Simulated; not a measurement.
Species: Si38H44 rod of 8 cages, charge 0, multiplicity 1, gas phase. Level: PBE0-D3(BJ)/def2-SVP // PBE-D3(BJ)/def2-SVP.  1 Ha = 27.2114 eV.

| state (all at the geometry of the parent) | total energy (Ha) |
|---|---|
| parent, N electrons | -11020.02896 |
| N − 1 electrons | -11019.76240 |
| N + 1 electrons | -11020.07649 |

Task: Work out the vertical ionisation energy, the vertical electron affinity, and from them the chemical potential μ = −(IE + EA)/2, the hardness η = IE − EA and the electrophilicity μ²/(2η).

Result: IE = E(N − 1) − E(N) = 0.26656 Ha = 7.25 eV. EA = E(N) − E(N + 1) = 0.04753 Ha = 1.29 eV. Both are measured against an electron at rest far away. Fundamental gap IE − EA = 5.96 eV. The basis has no diffuse functions, which puts the anion too high, so the affinity is too small and the gap too large. μ = −(7.25 + 1.29)/2 = -4.27 eV. η = 5.96 eV. μ²/(2η) = 1.53 eV.
